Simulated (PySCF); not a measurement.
# Static response to an electric field

Compound: RuCp(CO)2(GeMe3), C10H14GeO2Ru (singlet state).
Geometry (PBE0-D3(BJ)/def2-SVP, Å), atoms numbered from 1 in this order:
```xyz
28
C10H14GeO2Ru angstrom
Ru     0.4937    1.0912    0.3651
C      1.6125    1.5689    2.2806
C      1.5467    0.1448    2.1187
C      0.1780   -0.2406    2.1675
C     -0.6068    0.9371    2.3248
C      0.2883    2.0550    2.4060
H      2.5216    2.1672    2.3057
H      2.3976   -0.5262    2.0154
H     -0.2031   -1.2583    2.1068
H     -1.6914    0.9766    2.4071
H     -0.0025    3.0953    2.5426
C      1.8216    1.1299   -0.9196
O      2.6652    1.1430   -1.7024
C     -0.5857    2.1767   -0.6702
O     -1.2688    2.8634   -1.2918
Ge    -0.4322   -0.7569   -1.0111
C     -2.2524   -1.2028   -0.4128
C     -0.5417   -0.3431   -2.9282
C      0.6980   -2.3570   -0.8287
H     -2.6489   -2.0433   -1.0043
H     -2.9195   -0.3386   -0.5490
H     -2.2733   -1.4889    0.6492
H     -1.1844    0.5318   -3.1061
H      0.4552   -0.1299   -3.3417
H     -0.9662   -1.2007   -3.4733
H      1.7135   -2.1475   -1.1972
H      0.7742   -2.6816    0.2197
H      0.2806   -3.1886   -1.4183
```

Level: PBE0/def2-SVPD (PySCF), static field, nuclei fixed, core orbitals frozen in the response. The polarisability tensor in these axes (au):

```
x   169.13   1.36   6.16
y     1.36 169.52   7.43
z     6.16   7.43 197.93
```

Give the principal values, the mean and the anisotropy Δα = √{½[(α1 − α2)² + (α2 − α3)² + (α1 − α3)²]}.

Principal values 167.61, 167.96 and 201.00 au; mean 178.86 au = 26.50 Å³ = 29.49 × 10⁻⁴⁰ C²·m²/J; Δα = 33.22 au (19 % of the mean).

What is the dipole moment, and where does it point?

(0.03, -0.72, 3.37) D, 3.45 D in size, pointing from the negative to the positive side. Measured along this direction, the outermost atoms are H24, H23 and H25 at the negative end and H9 at the positive end.

Sum over states: ᾱ = Σ f/ω², ω in Eh. What share falls to these 15 lowest TDDFT singlets (eV, f)? 4.26, 0.0001; 4.67, 0.0009; 4.80, 0.0526; 4.91, 0.0090; 5.10, 0.0002; 5.15, 0.0013; 5.31, 0.0126; 5.32, 0.0769; 5.40, 0.0013; 5.69, 0.0152; 5.73, 0.0166; 5.74, 0.0002; 5.78, 0.0301; 5.91, 0.0035; 5.99, 0.0017.

They add up to 5.92 au, 3.3 % of the 178.86 au; the largest single term is 2.01 au, from the state at 5.32 eV. Terms in order: 0.01, 0.03, 1.69, 0.28, 0.00, 0.03, 0.33, 2.01, 0.03, 0.35, 0.37, 0.01, 0.67, 0.07, 0.03 au. Higher excitations give the rest. The strengths listed sum to 0.222.

Find the Langevin capture rate constant for H3O+ (19.018 u) meeting this molecule (341.925 u), k = 2.342 × 10⁻⁹ cm³/s × √(α in Å³ / reduced mass in u).

The reduced mass is 18.02 u, so k = 2.84 × 10⁻⁹ cm³/s. The formula leaves out the permanent dipole, which adds to the capture rate.

How large is μ²/3kT at 350 K beside α?

In Gaussian units μ²/3kT = 81.95 Å³ against 26.50 Å³, a ratio of 3.09; the Debye molar polarisation (4π/3)N_A(α + μ²/3kT) is 273.6 cm³/mol, leaving out the vibrational part.

Refractivity n − 1 of an ideal gas of it at 500 K and 1 atm, from the electronic α?

N = p/kT = 1.4678 × 10¹⁹ cm⁻³, so n − 1 = 2π × N × 26.50 × 10⁻²⁴ cm³ = 2444 × 10⁻⁶ at long wavelengths.

Geometry: PBE0-D3(BJ)/def2-SVP; no solvent, vibrations or thermal averaging. Atoms past krypton carry effective core potentials; spin–orbit coupling is left out. The calculation is non-relativistic apart from the core potentials, for germanium too.

Cost: the TDDFT PBE0/def2-SVPD run behind this (28 atoms in its input) took 2.6 min of wall time on 2 threads of AMD EPYC 9R45, with a peak memory of 3.5 GiB. The host was shared with other jobs, which can slow a run.
